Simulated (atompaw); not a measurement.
**Varying the PAW (atompaw) potential for bismuth (Bi)**

Base potential:

```json
{"Element": "bismuth", "Generator": "atompaw 4.2.0.5", "Type": "PAW", "Functional": "PBEsol", "Relativity": "non-relativistic", "Frozen core": "[Xe] 4f14 5d10", "Valence charge": "5", "Reference configuration": "6s2 6p3", "Partial waves": "6s (bound): rc 2.35 bohr; 6s channel at -0.3 Ry: rc 2.35 bohr; 6p (bound): rc 2.35 bohr; 6p channel at 0.05 Ry: rc 2.20 bohr", "Local potential": "bessel scheme, radius 1.70 bohr", "Core correction": "smooth core density matched at 1.85 bohr", "Augmentation charge": "besselshape compensation charge, radius 2.00 bohr; PAW radius 2.35 bohr; waves and projectors: custom rrkj gramschmidtortho"}
```

Cutoffs, loose and tight: the cutoffs (Ry, on a coarse ladder) from which the occupation-weighted sum of valence levels, in a spherical-Bessel basis at the reference potential, stays within 10 and 1 mRy of its value at 400 Ry. They see the waves, projectors and local potential, not the compensation charge or the core. A dash means not determined.

A true bound ghost makes a file unfit for plane-wave use even where its test errors are small: the radial tests pick states by their node count and pass the ghost by.

```csv
change,outcome,"cutoff, loose","cutoff, tight",bound ghosts
base,generated,6 Ry,12 Ry,d
functional PBE,generated,6 Ry,10 Ry,d
wave 6p channel at 0.05 Ry: rc 2.20 bohr becomes 6p channel at 0.05 Ry: rc 2.12 bohr,generated,6 Ry,12 Ry,d
"augmentation sinc compensation charge, radius 2.00 bohr; PAW radius 2.35 bohr; waves and projectors: custom rrkj gramschmidtortho",generated,6 Ry,12 Ry,d
core correction smooth core density matched at 2.10 bohr,generated,6 Ry,12 Ry,d
reference 6s1.75 6p3.25,generated,6 Ry,10 Ry,d
"augmentation besselshape compensation charge, radius 1.46 bohr; PAW radius 2.35 bohr; waves and projectors: custom rrkj gramschmidtortho",generated,6 Ry,12 Ry,d
```

(1) What comes out with this change to the base: waves 6s (bound); 6s channel at -0.3 Ry; 6p (bound); 6p channel at 0.05 Ry; augmentation besselshape compensation charge, radius 2.00 bohr; PAW radius 2.35 bohr; waves and projectors: bloechl?

(2) What comes out with this change to the base: all radii scaled by about 1.05 (s 2.46, p 2.46 bohr); local potential bessel scheme, radius 1.78 bohr; augmentation besselshape compensation charge, radius 2.10 bohr; PAW radius 2.46 bohr; waves and projectors: custom rrkj gramschmidtortho; core correction smooth core density matched at 1.94 bohr?

## Answers

(1) outcome: failed: atompaw: The overlap operator has at least one negative eigenvalue!. Cause: the overlap operator built from these waves and projectors is not positive definite.

(2) outcome: generated; cutoff, loose: 6 Ry; cutoff, tight: 8 Ry; bound ghosts: d.

Run times: 9 timed runs behind this (1 unconverged or failed) lasted 0.63 to 1.2 s of wall time each (median 1 s), on one thread (processor not recorded).
